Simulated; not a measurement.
Pu I, configuration [Rn] 5f6 7s1 7f1 (not the ground configuration). Method: scalar-relativistic Kohn-Sham, PBE, spin-polarised, spherical densities, finite nucleus; open shells are filled with parallel spins first (spin-orbit coupling, left out, can overturn this in heavy ions); Fermi nuclear charge, rms radius 5.8948 fm; computed with a radial shooting solver on a logarithmic mesh with Libxc functionals.

Unscreened Slater integrals over Kohn-Sham orbitals (eV). They are taken over the spin-up orbitals.

integral       value
F0(7f,7f)    0.89422
F2(7f,7f)    0.46119
F4(7f,7f)    0.32851
F6(7f,7f)    0.25726
F0(7f,5f)     1.3164
F2(7f,5f)   0.032206
F4(7f,5f)  0.0075720
F6(7f,5f)  0.0042173
G0(7f,5f)  0.0068855
G2(7f,5f)  0.0062775
G4(7f,5f)  0.0044898
G6(7f,5f)  0.0033837
F0(7f,7s)     1.3062
G3(7f,7s)   0.040111
F0(7f,6p)     1.3142
F2(7f,6p)   0.042082
G2(7f,6p)  0.0022620
G4(7f,6p)  0.0020294
F0(5f,5f)     18.030
F2(5f,5f)     8.7273
F4(5f,5f)     5.6187
F6(5f,5f)     4.0964
F0(5f,7s)     8.2302
G3(5f,7s)    0.60333
F0(5f,6p)     15.224
F2(5f,6p)     6.9275
G2(5f,6p)     4.9637
G4(5f,6p)     3.5808
F0(7s,7s)     6.5685
F0(7s,6p)     8.0339
G1(7s,6p)    0.82368
F0(6p,6p)     13.884
F2(6p,6p)     7.5668

Derived for the open shells (J is the average intra-shell exchange parameter used in DFT+U). 5f: F4/F2 = 0.644, F6/F2 = 0.469, J = (286 F2 + 195 F4 + 250 F6)/6435 = 0.7173 eV. 7f: F4/F2 = 0.712, F6/F2 = 0.558, J = (286 F2 + 195 F4 + 250 F6)/6435 = 0.04045 eV.

The calculation behind this needed 0.66 s (wall time) on one thread (processor not recorded).
